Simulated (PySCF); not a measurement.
Someone meant to run MP2/STO-3G (PySCF) on H6BN, charge +1, doublet, at a GFN2-xTB geometry (a state made from the parent by changing its charge; the spin is typed, not shown lowest).

PySCF was given this input:
```python
from pyscf import gto, scf, mp

mol = gto.Mole()
mol.atom = '''
    B    -0.85103693    0.06096459   -0.05926607
    N     0.70400636   -0.07680200    0.02198812
    H    -1.31066910   -0.65817881   -0.86241623
    H    -1.21010950    1.21525847   -0.09762284
    H    -1.37179730    0.05664760    1.03233308
    H     0.95897137   -1.04341522    0.24745522
    H     1.13876401    0.53781366    0.71440043
    H     1.12198069    0.12466532   -0.89173616
'''
mol.basis = 'sto-3g'
mol.charge = 1
mol.spin = 1
mol.verbose = 4
mol.unit = 'Bohr'
mol.build()

mf = scf.UHF(mol)
mf.kernel()

pt = mp.MP2(mf)
pt.kernel()
print('E(MP2) = %.10f' % pt.e_tot)
```

Output, abridged:

```
PySCF version 2.14.0

[INPUT] verbose = 4
[INPUT] num. atoms = 8
[INPUT] num. electrons = 17
[INPUT] charge = 1
[INPUT] spin (= nelec alpha-beta = 2S) = 1
[INPUT] symmetry False subgroup None
[INPUT] Mole.unit = Bohr
[INPUT] Symbol           X                Y                Z      unit          X                Y                Z       unit  Magmom
[INPUT]  1 B     -0.450349349007   0.032261071701  -0.031362253625 AA   -0.851036930000   0.060964590000  -0.059266070000 Bohr   0.0
[INPUT]  2 N      0.372544122055  -0.040641868153   0.011635612015 AA    0.704006360000  -0.076802000000   0.021988120000 Bohr   0.0
[INPUT]  3 H     -0.693576218777  -0.348293226962  -0.456371015244 AA   -1.310669100000  -0.658178810000  -0.862416230000 Bohr   0.0
[INPUT]  4 H     -0.640362370118   0.643087087702  -0.051659782193 AA   -1.210109500000   1.215258470000  -0.097622840000 Bohr   0.0
[INPUT]  5 H     -0.725923869162   0.029976618973   0.546287140015 AA   -1.371797300000   0.056647600000   1.032333080000 Bohr   0.0
[INPUT]  6 H      0.507465794929  -0.552151555951   0.130947663147 AA    0.958971370000  -1.043415220000   0.247455220000 Bohr   0.0
[INPUT]  7 H      0.602607962708   0.284598732593   0.378044427027 AA    1.138764010000   0.537813660000   0.714400430000 Bohr   0.0
[INPUT]  8 H      0.593726612240   0.065970046336  -0.471886454025 AA    1.121980690000   0.124665320000  -0.891736160000 Bohr   0.0

nuclear repulsion = 78.1837132420187
number of shells = 12
number of NR pGTOs = 48
number of NR cGTOs = 16
basis = sto-3g
ecp = {}

******** <class 'pyscf.scf.uhf.UHF'> ********
method = UHF
initial guess = minao
damping factor = 0
level_shift factor = 0
DIIS = <class 'pyscf.scf.diis.CDIIS'>
diis_start_cycle = 1
diis_space = 8
diis_damp = 0
SCF conv_tol = 1e-09
SCF conv_tol_grad = None
SCF max_cycles = 50
direct_scf = True
direct_scf_tol = 1e-13
number electrons alpha = 9  beta = 8
Set gradient conv threshold to 3.16228e-05
init E= -85.7893122269921

cycle= 1 E= -76.1007418014602  delta_E= 9.69  |g|= 0.204  |ddm|=  3.5
cycle= 2 E= -76.1199082002958  delta_E= -0.0192  |g|= 0.0363  |ddm|= 0.644
cycle= 3 E= -76.1208578085667  delta_E= -0.00095  |g|= 0.00879  |ddm|= 0.103
cycle= 4 E= -76.120935785874  delta_E= -7.8e-05  |g|= 0.00163  |ddm|= 0.0222
cycle= 5 E= -76.1209385206757  delta_E= -2.73e-06  |g|= 0.000164  |ddm|= 0.00479
cycle= 6 E= -76.1209385411123  delta_E= -2.04e-08  |g|= 2.49e-05  |ddm|= 0.000491
cycle= 7 E= -76.1209385415121  delta_E= -4e-10  |g|= 2.38e-06  |ddm|= 8.59e-05
Extra cycle  E= -76.1209385415153  delta_E= -3.18e-12  |g|= 7.6e-07  |ddm|= 6.3e-06
converged SCF energy = -76.1209385415153  <S^2> = 0.75150612  2S+1 = 2.0015056

******** <class 'pyscf.mp.ump2.UMP2'> ********
nocc = (np.int64(9), np.int64(8)), nmo = (16, 16)
E(UMP2) = -76.1712432784188  E_corr = -0.0503047369035571
E(SCS-UMP2) = -76.1748950804499  E_corr = -0.0539565389346733
E_corr(same-spin) = -0.0073951677110714
E_corr(oppo-spin) = -0.0429095691924857
E(MP2) = -76.1712432784
```

Q: Find the mistake and give the fix.

A: unit='Bohr' was typed over coordinates in ångström. The run ends without an error, but with the wrong result: -76.17124 Eh against -81.40831 Eh for the correct input (5.24 Eh). Signs: nuclear repulsion 78.18 Eh in place of 41.37 Eh; <S^2> 0.75 in place of 0.76; MP2 correlation energy -0.0503 Eh in place of -0.0957 Eh. Mend: drop the unit.
```diff
 mol.spin = 1
-mol.unit = 'Bohr'
 mol.build()
```
